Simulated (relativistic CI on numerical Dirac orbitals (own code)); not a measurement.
# Judd-Ofelt analysis for Cm⁴⁺

Computed by Dirac-Coulomb-Breit CI, KLI orbitals optimised for each configuration, a model potential for QED, valence Slater integrals scaled by 0.75 (own radial code, finite nucleus).

Configuration 5f⁶ alone, in intermediate coupling. Take Ω₂ = 5.41, Ω₄ = 1.34, Ω₆ = 1.97 (10⁻²⁰ cm²) and refractive index n = 1.98 as given. A_ED = 64π⁴e²ν³ n(n² + 2)²/[27h(2J + 1)] Σ Ω_λ |U^λ|², in Gaussian units with ν in cm⁻¹, and A_MD is n³ times the free-ion magnetic-dipole rate; a dash marks a rate that is forbidden or under 2 % of the level's free-ion decay.

Emitting level ⁵D1 at 20063 cm⁻¹ (radiative decay alone: multiphonon quenching in a host is left out, and the level can lie too high or too low):

| To | ν (cm⁻¹) | U² squared | U⁴ squared | U⁶ squared | Free-ion A(M1) (s⁻¹) |
| --- | --- | --- | --- | --- | --- |
| ⁵D0 | 20063 | 0.0000 | 0.0000 | 0.0000 | - |
| ⁷F1 | 16058 | 0.0249 | 0.0000 | 0.0000 | - |
| ⁷F2 | 12549 | 0.0076 | 0.0000 | 0.0000 | 45.6 |
| ⁷F3 | 9717 | 0.0317 | 0.0117 | 0.0000 | - |
| ⁷F4 | 7411 | 0.0000 | 0.0213 | 0.0000 | - |
| ⁷F5 | 5654 | 0.0000 | 0.0026 | 0.0018 | - |
| ⁷F0 | 5510 | 0.0000 | 0.0000 | 0.0000 | 7.5 |
| ⁷F6 | 5005 | 0.0000 | 0.0000 | 0.0000 | - |

Q: Give the rates, branching ratios and the radiative lifetime.

A: The rates are:

| To | λ (nm) | A_ED (s⁻¹) | A_MD (s⁻¹) | β (%) |
| --- | --- | --- | --- | --- |
| ⁵D0 | 498 | 0 | 0 | 0.0 |
| ⁷F1 | 623 | 1040 | 0 | 53.4 |
| ⁷F2 | 797 | 152 | 354 | 26.0 |
| ⁷F3 | 1029 | 320 | 0 | 16.4 |
| ⁷F4 | 1349 | 21.6 | 0 | 1.1 |
| ⁷F5 | 1769 | 2.39 | 0 | 0.1 |
| ⁷F0 | 1815 | 0 | 58.2 | 3.0 |
| ⁷F6 | 1998 | 0 | 0 | 0.0 |

τ_rad = 5.14e-04 s. Computed level positions enter as ν³, so measured ones would change the rates. For the strongest line (623 nm) and an assumed effective width Δλ = 12 nm (300 cm⁻¹), the Füchtbauer-Ladenburg formula σ = λ⁴A/(8πcn²Δλ) gives a peak emission cross-section of 0.45 × 10⁻²⁰ cm².

Run time: the run behind this needed 0.23 s (wall time) on one thread (processor not recorded).
